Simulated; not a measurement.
```yaml
crystal:
  periodic: [false, false, false]
  atoms:
    - {symbol: C, position_ang: [-5.205846, 0.711849, 1.655272]}
    - {symbol: Si, position_ang: [-5.638612, 0.288812, -0.140942]}
    - {symbol: Si, position_ang: [-4.169017, 1.363780, -1.638740]}
    - {symbol: Si, position_ang: [-2.105548, 0.233286, -1.682638]}
    - {symbol: Si, position_ang: [-1.186590, 0.029583, 0.474752]}
    - {symbol: Si, position_ang: [0.894054, -1.060603, 0.357079]}
    - {symbol: Si, position_ang: [2.318852, 0.069619, -1.136550]}
    - {symbol: Si, position_ang: [4.350892, -1.105105, -1.296236]}
    - {symbol: Si, position_ang: [5.275459, -1.249453, 0.864896]}
    - {symbol: C, position_ang: [5.445041, 0.481501, 1.619529]}
    - {symbol: H, position_ang: [-5.271785, 1.804663, 1.826614]}
    - {symbol: H, position_ang: [-4.176990, 0.384296, 1.903644]}
    - {symbol: H, position_ang: [-5.906752, 0.208411, 2.350919]}
    - {symbol: H, position_ang: [-7.053358, 0.713322, -0.448031]}
    - {symbol: H, position_ang: [-5.553530, -1.200040, -0.367063]}
    - {symbol: H, position_ang: [-3.928487, 2.784634, -1.189297]}
    - {symbol: H, position_ang: [-4.748889, 1.409613, -3.031158]}
    - {symbol: H, position_ang: [-2.297404, -1.151728, -2.247554]}
    - {symbol: H, position_ang: [-1.114589, 0.957560, -2.558774]}
    - {symbol: H, position_ang: [-1.002393, 1.401990, 1.072087]}
    - {symbol: H, position_ang: [-2.138897, -0.734608, 1.361364]}
    - {symbol: H, position_ang: [1.544067, -1.143893, 1.715904]}
    - {symbol: H, position_ang: [0.675305, -2.466379, -0.142213]}
    - {symbol: H, position_ang: [2.569190, 1.458470, -0.602460]}
    - {symbol: H, position_ang: [1.637477, 0.204038, -2.474477]}
    - {symbol: H, position_ang: [5.292408, -0.400812, -2.242618]}
    - {symbol: H, position_ang: [4.067338, -2.478836, -1.849090]}
    - {symbol: H, position_ang: [4.366181, -2.103185, 1.712319]}
    - {symbol: H, position_ang: [6.619837, -1.931647, 0.806555]}
    - {symbol: H, position_ang: [4.457515, 0.980662, 1.691107]}
    - {symbol: H, position_ang: [5.878429, 0.422526, 2.638242]}
    - {symbol: H, position_ang: [6.106652, 1.117702, 0.997588]}
basis:
  gaussian: {orbitals: def2-TZVP}
magnetization: {spin_polarized: true, initial_magnetization: 2}
hamiltonian: {xc: pbe0, dispersion: d4}
scf: {omitted_lower_state_checks: [starts]}
output: {orbitals: {seedname: orbitals}}
```

```sh
$ dft run in.yaml --threads 6 --pin off --events-out ev --progress --plain --max-ram 7833MiB
```

Problem. Does this run fit into the memory that it is given?

Solution. No. It has 490 basis functions, and the program plans for 8.14 GiB where 7.64 GiB are given.

Time and hardware: the PBE0-D4/def2-TZVP single point behind this (32 atoms in its input) lasted 15 s of wall time on 6 threads of Intel Xeon at 2.5 GHz. The host was shared, and the program was a development build.
